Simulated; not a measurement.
`FC(F)I` → `FI` + `[CH]F` at 298.15 K and 1 bar (formal loss of a carbene).

Calculated with an electronic-structure code (gas phase, PBE0-D4/def2-TZVP geometries, no zero-point term in ΔE). CBS: MP2 limit from def2 TZ/QZ plus the TZ coupled-cluster correction, frozen cores. This one scheme is used for every species. def2 core potentials past Kr. For I outer-core shells are correlated without core-valence functions, which leaves a few kJ/mol of doubt a bond.

```tsv
species	CCSD(T)/CBS energy (Eh)	H − E (kJ/mol)	S (J/(mol·K))
`FC(F)I`	-535.65810	72.1	301.8
`FI`	-397.18768	12.9	235.8
`[CH]F`	-138.29972	42.7	223.2
```

H − E and S are ideal-gas, rigid-rotor, harmonic terms from PBE0-D4/def2-TZVP. 1 Eh = 2625.50 kJ/mol, R = 8.31446 J/(mol·K).

By hand: ΔE, ΔH, ΔS and ΔG.

ΔE = (-397.18768) + (-138.29972) − (-535.65810) = 0.17070 Eh = 448.2 kJ/mol. Δ(H − E) = 12.9 + 42.7 − 72.1 = -16.5, so ΔH = 431.7 kJ/mol. ΔS = 235.8 + 223.2 − 301.8 = 157.2 J/(mol·K). ΔG = 431.7 − 298.15 × (157.2)/1000 = 384.8 kJ/mol.

By hand: the equilibrium constant, and the temperature at which ΔG would vanish if ΔH and ΔS stayed fixed.

log₁₀ K = −ΔG/(RT ln 10) = -67.4. ΔG = 0 at ΔH/ΔS = 2746 K, far beyond where these terms or the molecules hold.

The number of gas molecules changes by +1, which sets the sign of ΔS. A doubt of 5 kJ/mol in ΔE shifts log₁₀ K by 0.9 here. These are equilibria of isolated gas molecules and say nothing of rates. Largest T1 diagnostic: 0.018 (customary marks: 0.02 for closed shells, 0.045 for open ones).

Wall-clock times of runs on species here (2 to 5 atoms): PBE0-D4/def2-TZVP relaxation (3 runs), 4.7 to 15 s each; PBE0-D4/def2-TZVP vibrational analysis (3 runs), 5.5 to 48 s each. They ran on 2 threads of AMD EPYC 7R13 (where recorded). Some hosts were shared with other jobs. The program was a development build.
